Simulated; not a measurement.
The numbers below are computed, except where a source is named.
Species: Lr71+. Configuration: [Ar] 3d10 4s2 4p2.

Code: a radial shooting solver on a logarithmic mesh with Libxc functionals. Model: Dirac Kohn-Sham, PBE, spin-unpolarised, spherical densities, finite nucleus; open shells fill j = l - 1/2 first; Fermi nuclear charge, rms radius 5.95 fm (estimated from 0.836 A^(1/3) + 0.57 fm).

Energy parts (hartree):
part                       energy
total                 -33026.2372
kinetic                44839.8590
electron-nucleus      -82340.4755
Hartree                 4875.0900
exchange-correlation    -400.7107

Orbitals (lengths in bohr, moments of r in powers of bohr; <r^-3> diverges for s and p1/2; r(max) is where P^2 peaks):
orbital  occ.  eigenvalue (hartree)  <1/r>  <r^-3>      <r^2>    r(max)
1s1/2       2             -5809.286  152.6       -  0.0001871  0.006496
2s1/2       2             -1275.160  39.80       -   0.002690   0.04042
2p1/2       2             -1243.008  39.94       -   0.001792   0.02768
2p3/2       4             -991.0042  26.07   53990   0.002934   0.03814
3s1/2       2             -453.7050  14.51       -    0.01701    0.1141
3p1/2       2             -439.1348  14.45       -    0.01500    0.1046
3p3/2       4             -376.9395  10.76   14810    0.02044    0.1244
3d3/2       4             -355.0547  10.62    2672    0.01498   0.09442
3d5/2       6             -343.1651  9.980    1912    0.01637   0.09945
4s1/2       2             -223.3454  6.945       -    0.06569    0.2402
4p1/2       2             -216.8057  6.878       -    0.06305    0.2337
4p3/2       0             -194.7963  5.569    5524    0.07850    0.2638

The highest occupied level is 4p1/2 at -5899.6 eV. For comparison, the ionisation energy in NIST's Atomic Spectra Database is 5920 eV (theoretical). In exact Kohn-Sham theory the highest level is minus the ionisation energy, but local and semilocal functionals leave it too shallow, through self-interaction and a potential that decays too fast; potentials with the right tail come closer. Summed over all electrons, <r^2> = 0.5825 bohr^2, which gives a Langevin (diamagnetic) susceptibility term of -0.461 x 10^-6 cm^3/mol. The density falls to 0.001 e/bohr^3 at r = 0.63 bohr.

Beside tabulated values, note that spin-unpolarised runs miss the spin-polarisation part of the exchange energy of open shells.

Timing: the calculation behind this took 0.09 s of wall time on one thread (processor not recorded).
